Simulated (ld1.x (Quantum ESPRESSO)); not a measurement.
LDA (PZ) TM dataset for Cu (Z = 29), non-relativistic all-electron reference.

ld1.x (Quantum ESPRESSO) 7.5 input, shortened:

```
&input
   title='Cu', zed=29., rel=0, dft='PZ', iswitch=3,
   config='[Ar] 3d10 4s0 4p1'
 /
 &inputp
   pseudotype=2, tm=.true., lloc=-1, rcloc=0.80,
   nlcc=.true., rcore=0.85
 /
3
4S  1  0   0.00   0.00  1.85  1.85  0.0
4P  2  1   1.00   0.00  3.50  3.50  0.0
3D  3  2  10.00   0.00  0.95  0.95  0.0
 &test
   configts(1)='3d10 4s0 4p1'
 /
```

All-electron outer shells of the reference configuration (LDA (PZ), non-relativistic, ld1.x):

| shell | level (eV) | outermost node (bohr) | outermost maximum (bohr) |
| --- | --- | --- | --- |
| 3p | -73.07 | 0.26 | 0.63 |
| 3d | -7.54 | – | 0.60 |
| 4s | -6.09 | 0.90 | 2.24 |
| 4p | -1.84 | 0.98 | 3.26 |

What the tests gave:

```
Cutoffs needed      : 230 Ry and over 300 Ry (the cutoffs (Ry, on a coarse ladder) from which the occupation-weighted sum of valence levels, in a spherical-Bessel basis at the reference potential, stays within 10 and 1 mRy of its value at 400 Ry)
Ghost test          : ghost states, extra bound levels that the all-electron valence spectrum of the same l lacks: s at -264.0 eV, p at -47.9 eV; a true bound ghost makes a file unfit for plane-wave use (spherical-Bessel basis up to 400 Ry, 20 bohr box)
Configuration tests : 1 of 9 tests not solved or not reliable; not counted: 3d9 4s1 4p1 (solver errors, printed error -2.8 eV)
```

Generation and tests took about 1.3 s on one core of a shared server CPU.
